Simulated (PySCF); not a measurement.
These 2 structures share the formula C4H13GaO. Computed with PBE0-D3(BJ)/def2-SVP geometry optimisation, gas phase in PySCF 2.14.0. Energies are electronic, without zero-point or thermal terms, for one conformer each. No frequencies were run at this level. Point groups hold within 0.08 Å.

Task: Order them by energy at this level, lowest first, and give relative energies in kJ/mol.
A. Ga(OEt2)H3 (`[H][Ga]([H])([H])<-[O](CC)CC`)
B. `[CH3:1][CH2:2][GaH2-:3][O+:4]([CH3:5])[CH3:6]` with C1–C2–Ga3–O4 -55°, C2–Ga3–O4–C5 -64°

Result: A (0.0), B (13.9).

```
                      SMILES       E (Eh)  E rel (kJ/mol)  dipole (D)  point group     A, B, C (MHz)
[H][Ga]([H])([H])<-[O](CC)CC  -2159.36294             0.0        4.67           C1  2696, 1426, 1102
       C[CH2][GaH2-][O+](C)C  -2159.35766            13.9        4.13           C1  2555, 1601, 1291
```

Task: How do the relative energies change in single points at PBE0/def2-SVPD (no added dispersion term) on the same geometries?

Result: 
| SMILES | PBE0-D3(BJ)/def2-SVP (kJ/mol) | PBE0/def2-SVPD (kJ/mol) | shift |
| --- | --- | --- | --- |
| [H][Ga]([H])([H])<-[O](CC)CC | 0.0 | 0.0 | 0.0 |
| C[CH2][GaH2-][O+](C)C | 13.9 | 11.1 | -2.8 |

Each column counts from its own lowest isomer. The order is unchanged; the largest shift is 2.8 kJ/mol.

Wall-clock times with 19 atoms in the input: TDDFT PBE0/def2-SVPD (2 runs), 37 s to 2.9 min each; PBE0-D3(BJ)/def2-SVP geometry optimisation (2 runs), 3.9 to 6.5 min each. They ran on one thread of Intel Xeon at 2.5 GHz (where recorded). This isn't a like-for-like benchmark. Some hosts were shared, so the times are rough.
